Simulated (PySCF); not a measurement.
Compound: C₆H₁₀GaNS.
SMILES with atom numbers: `[CH3:1][S:2][c:3]1[cH:4][cH:5][n+:6]([GaH3-:7])[cH:8][cH:9]1`

Structure used (PBE0-D3(BJ)/def2-SVP), in Å, numbered top down from 1:
```
atom  x, y, z in Å
C1     3.4589   -0.7033   -0.6803
S2     2.9956    0.4477    0.6427
C3     1.2246    0.3471    0.4981
C4     0.5270    1.1979   -0.3633
C5    -0.8568    1.0980   -0.4307
N6    -1.5424    0.2182    0.3048
Ga7   -3.6521    0.0576    0.0898
C8    -0.8877   -0.5904    1.1425
C9     0.4955   -0.5592    1.2719
H10    3.0820   -1.7155   -0.4778
H11    3.0977   -0.3541   -1.6577
H12    4.5576   -0.7255   -0.6920
H13    1.0599    1.9329   -0.9688
H14   -1.4496    1.7432   -1.0848
H15   -3.7181   -1.0310   -1.0598
H16   -3.9979   -0.4233    1.5594
H17   -3.9556    1.5583   -0.3188
H18   -1.5046   -1.2775    1.7283
H19    1.0032   -1.2276    1.9692
```

Definitions: NICS(0) = −σiso at the ring centroid; NICS(1) = −σiso and NICS(1)zz = −σzz at ±1 Å along the ring normal z. Level: GIAO B3LYP/pcSseg-1 (PySCF, non-relativistic, gas phase) on the PBE0-D3(BJ)/def2-SVP geometry, one conformer. Spin–orbit coupling is left out although an atom past zinc is present.

Ring bond lengths (Å): C3–C4 1.397, C4–C5 1.389, C5–N6 1.336, N6–C8 1.336, C8–C9 1.390, C9–C3 1.397.

Q: Give the NICS values of each ring in ppm.

A: 
| ring | type | NICS(0) | NICS(1), two faces | NICS(1)zz, two faces | rms pucker (Å) | centre to ring atoms, mean (Å) |
| --- | --- | --- | --- | --- | --- | --- |
| C3–C4–C5–N6–C8–C9 | 6-membered ring with N; formal bonds all aromatic | -7.7 | -10.9 / -10.8 | -26.8 / -25.9 | 0.00 | 1.37 |

Q: What do they say, and how far can they be read as aromaticity?

A: 
- C3–C4–C5–N6–C8–C9: mean NICS(1)zz -26.3 ppm, shielded. For a flat ring without four-coordinate atoms the NICS criterion counts such a value as aromatic.

Q: And the bond-length index? HOMA = 1 − mean of α(R − Ropt)² over the ring bonds, with Krygowski's 1993 parameters (CC: Ropt 1.388 Å, α 257.7 Å⁻²; CN: Ropt 1.334 Å, α 93.52 Å⁻²).

A: 
- C3–C4–C5–N6–C8–C9: HOMA 0.99; the largest term is that of C3–C4, α(R − Ropt)² = 0.02. The geometric and the magnetic index point the same way.

Q: What field does 1 T along the ring normal induce along that normal at the second NICS(1) probe listed for ring C3–C4–C5–N6–C8–C9, 1 Å off the ring?

A: NICSzz × B0 = -25.9 ppm × 1 T = -26 μT, against the applied field.

Q: Give the inner angles of the rings.

A: 
- C3–C4–C5–N6–C8–C9: C3 118.4°, C4 118.9°, C5 122.1°, N6 119.5°, C8 122.2°, C9 118.8°; sum 720.0° against 720° for a flat convex ring.

Q: What are the shieldings of the ring atoms and their hydrogens in the same run (means over atoms taken as equivalent)?

A: 
| atoms | environment | σ isotropic (ppm) | principal values of the symmetric part, first atom (ppm) |
| --- | --- | --- | --- |
| C3 | substituted aromatic carbon | 16.0 | -83.8, -26.1, 158.0 |
| C4 (×2) | aromatic CH carbon | 40.1 | -67.2, 39.8, 147.7 |
| C5 (×2) | aromatic CH next to a ring nitrogen | 23.8 | -82.4, 14.3, 139.5 |
| N6 | nitrogen bonded to 2 C and Ga | -43.7 | -239.9, -159.2, 268.0 |
| H13 (×2) | aromatic hydrogen | 23.75 | 20.0, 22.2, 29.1 |
| H14 (×2) | aromatic hydrogen | 22.65 | 17.2, 21.8, 28.9 |

Q: How do the values depend on the level or the medium?

A: 
```json
{"level": "B3LYP/pcSseg-1, gas", "NICS(0), C3–C4–C5–N6–C8–C9": "-7.7", "mean NICS(1)zz, C3–C4–C5–N6–C8–C9": "-26.3"}
{"level": "PBE0/pcSseg-1, gas", "NICS(0), C3–C4–C5–N6–C8–C9": "-7.8", "mean NICS(1)zz, C3–C4–C5–N6–C8–C9": "-26.6"}
{"level": "PBE0/pcSseg-1, IEF-PCM chloroform", "NICS(0), C3–C4–C5–N6–C8–C9": "-7.7", "mean NICS(1)zz, C3–C4–C5–N6–C8–C9": "-26.7"}
{"level": "PBE0/pcSseg-1, IEF-PCM tetrahydrofuran", "NICS(0), C3–C4–C5–N6–C8–C9": "-7.7", "mean NICS(1)zz, C3–C4–C5–N6–C8–C9": "-26.7"}
```

The geometry is the same throughout; the continuum's cavity takes Bondi-type radii × 1.2.

Wall times with 19 atoms in the input: B3LYP/pcSseg-1 NMR shielding, 54 s; PBE0/pcSseg-1 NMR shielding (3 runs), 59 to 68 s each. They ran on one thread of Arm Neoverse V1. This isn't a like-for-like benchmark. The hosts were shared with other jobs, which can slow a run.
